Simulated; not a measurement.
Relaxation of AlClH4O2 (8 atoms, charge 0, multiplicity 1), to a largest force component of 0.03 eV/Å in at most 50 steps.

Theory: RKS BHLYP-D4/6-31G*.

```xyz
8
Properties=species:S:1:pos:R:3
Al 0.023 -0.396 0.057
H -0.119 -0.190 1.601
O 1.590 -0.515 -0.555
H 1.779 -0.627 -1.483
O -1.307 -0.587 -0.970
H -2.217 -0.544 -0.690
Cl 0.096 2.807 1.283
H 0.105 1.635 1.909
```

Where does it end, and by what steps?

The run ended unconverged. After 49 steps the energy has fallen by 0.331 eV; Cl7 moved furthest, 1.77 Å.

```tsv
step	energy less start (eV)	largest force component (eV/Å)	accepted
0	0.0000	1.239	yes
2	-0.0213	0.642	no
4	-0.0822	0.203	yes
6	-0.0981	0.417	yes
8	-0.1280	0.539	yes
10	-0.1515	0.534	yes
12	-0.1646	0.151	yes
14	-0.1689	0.484	yes
16	-0.1763	0.126	yes
18	-0.1900	0.524	yes
20	-0.2147	0.827	yes
22	-0.2595	0.458	yes
24	-0.2718	0.366	yes
26	-0.2763	0.129	yes
28	-0.2796	0.192	yes
30	-0.2857	0.316	yes
32	-0.2979	0.357	yes
34	-0.2815	0.840	no
36	-0.3160	0.034	yes
38	-0.3185	0.348	no
40	-0.3210	0.070	yes
42	-0.3249	0.151	yes
44	-0.3283	0.057	yes
46	-0.3301	0.070	yes
48	-0.3311	0.053	yes
49	-0.3314	0.042	yes
```

```xyz
8
Properties=species:S:1:pos:R:3
Al -0.596 -0.489 0.129
H -1.128 -0.757 1.572
O 0.657 0.654 -0.080
H 1.013 0.832 -0.950
O -1.148 -1.235 -1.283
H -1.844 -1.884 -1.321
Cl 1.711 2.661 1.983
H 1.285 1.800 1.101
```

Run time: 2.9 min on 1 thread of Arm Neoverse V1, on a shared host, peak memory 0.17 GiB.
